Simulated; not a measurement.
Reactions of `CCB(N)O`.

Computed with an electronic-structure code on PBE0-D4/def2-TZVP structures; ΔE is electronic, products minus reactants. CCSD(T)/CBS adds triple-zeta CCSD(T) − MP2 to the extrapolated MP2 energy (def2 sets, frozen cores). This one scheme is used for every species. Functionals use def2-TZVPP. def2 core potentials past Kr. For Br, Cd, Ge, Sn, V outer-core shells are correlated without core-valence functions, which leaves a few kJ/mol of doubt a bond. Scalar relativity is left out up to krypton. One conformer a species, not always the lowest.

```csv
reaction,PBE0-D4 (kcal/mol),MP2/CBS(def2) (kcal/mol),CCSD/CBS(def2) (kcal/mol),PBE-D4 (kcal/mol)
`CCB(N)O` + `CSS` → `CCSSC` + `NBO`,4.1,2.8,4.9,3.2
`CCB(N)O` + `OCS` → `NB(O)CO` + `CCS`,-0.6,-0.4,-0.6,-0.3
`CCB(N)O` + `CC[Si](F)(F)F` → `CCB(O)CC` + `N[Si](F)(F)F`,11.3,9.9,9.9,12.0
`CCB(N)O` + `[NH]=[V]([NH2])([OH])[Cl]` → `CCB(N)N` + `[NH]=[V]([OH])([OH])[Cl]`,0.2,2.6,1.3,-0.5
`CCB(N)O` + `C[S][GeH3]` → `CCBO` + `NC[S][GeH3]`,40.8,41.8,41.5,39.9
`CCB(N)O` + `[CH3][Al]([NH2])[SH]` → `CCB(O)S` + `[CH3][Al]([NH2])[NH2]`,15.2,13.9,14.6,14.4
`CCB(N)O` + `[SiH3][SiH]1BO1` → `C[Si]1([SiH3])BO1` + `CB(N)O`,-15.3,-15.6,-14.6,-15.3
`CCB(N)O` + `[BH2][SnH2][OH]` → `CCB(O)O` + `[BH2][SnH2][NH2]`,-1.9,-1.5,-1.7,-1.3
`CCB(N)O` + `[Br][Cd][Br]` → `CCB(O)Br` + `[NH2][Cd][Br]`,41.6,39.0,42.6,38.0
`CCB(N)O` + `C#CCCC` → `C#CCCCC` + `CB(N)O`,-4.0,-4.3,-3.9,-3.9
```

Problem. Give the CCSD(T)/CBS values in the same order. (Estimate.)

Solution. The calculation gave: 4.1, -0.5, 10.0, 1.7, 41.1, 14.2, -14.8, -1.7, 40.7, -4.0 kcal/mol.

Largest T1 diagnostic: 0.030, for `[NH]=[V]([OH])([OH])[Cl]`, so its coupled-cluster energy is less sure.

Wall times of runs on species here (3 to 17 atoms): PBE-D4/def2-TZVPP single point (30 runs), 1.1 to 6.5 s each on 2 to 8 threads, plus one NVIDIA H100 GPU for one of the runs; PBE0-D4/def2-TZVP vibrational analysis (28 runs), 11 s to 4.5 min each on 2 to 4 threads, plus one NVIDIA H100 GPU for one of the runs. They ran on various AMD EPYC, Arm Neoverse and Intel Xeon processors (where recorded). Some hosts and some GPUs were shared, so the times are rough. The program was a development build.
